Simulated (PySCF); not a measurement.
Geometry:
```csv
atom,x (Å),y (Å),z (Å)
Mo1,-0.322,0.177,-1.741
O2,0.073,-0.037,0.484
C3,1.214,0.503,1.154
C4,0.900,0.361,2.633
C5,0.042,-0.900,2.655
C6,-0.778,-0.746,1.388
H7,1.350,1.543,0.826
H8,2.105,-0.077,0.857
H9,1.807,0.286,3.249
H10,0.320,1.229,2.986
H11,0.677,-1.798,2.593
H12,-0.584,-0.990,3.554
H13,-1.062,-1.700,0.921
H14,-1.694,-0.151,1.550
C15,-0.661,0.378,-3.662
O16,-0.858,0.499,-4.791
C17,1.600,-0.350,-2.187
O18,2.663,-0.646,-2.496
C19,-2.268,0.696,-1.383
O20,-3.367,0.985,-1.241
C21,0.227,2.144,-1.696
O22,0.530,3.249,-1.731
C23,-0.877,-1.782,-1.904
O24,-1.194,-2.873,-2.058
```

Method: shielding tensors at PBE0/pcSseg-1 (def2-TZVP on Mo) (GIAO), PBE0-D3(BJ)/def2-SVP structure, in PySCF 2.14 (isolated molecule, single conformer, rapidly exchanging positions averaged, scalar relativity only through the core potential).

δ = σ(ref) − σ, references computed at the same level: TMS for ¹³C (184.41 ppm), ¹H (31.27 ppm); ¹⁷O (334.56 ppm) against H2O.

```tsv
atoms	nucleus	count	δ (ppm)
O18/O20/O22/O24	¹⁷O	4	?
O2	¹⁷O	1	-4.8
C15	¹³C	1	227.7
C4/C5	¹³C	2	29.4
C17/C19/C21/C23	¹³C	4	215.6
H7/H8/H13/H14	¹H	4	?
O16	¹⁷O	1	431.6
H9/H10/H11/H12	¹H	4	?
C3/C6	¹³C	2	78.8
```

Fill in the missing shifts.

Answers


- H7/H8/H13/H14: 3.57 ppm, hydrogen on a carbon bonded to C, O
- H9/H10/H11/H12: 1.75 ppm, hydrogen on a carbon bonded to 2 C
- O18/O20/O22/O24: 417.2 ppm, oxygen bonded to C

Mo is described by an effective core potential, so it has no shielding of its own here; spin–orbit effects on the atoms bonded to it, which can be large, are absent, and the values of these neighbours are rough. Shifts are as computed, not scaled to solution data. Of 1313 compounds with measured shifts, 239 miss one by over three times the rms of a fit or turn the order of signals round; such compounds aren't used in these exercises. Unscaled 17O shifts of doubly bonded oxygen tend to come out too high, by tens of ppm or more. Experimental scales use liquid or dissolved standards, which lie at an offset from isolated H2O (liquid H2O: subtract about 36 ppm).

Cost: the PBE0/pcSseg-1 Mo:def2-TZVP NMR shielding run behind this (24 atoms in its input) needed 85 s on 2 threads of Intel Xeon 6975P-C, with a peak memory of 2.7 GiB. The host was shared with other jobs.
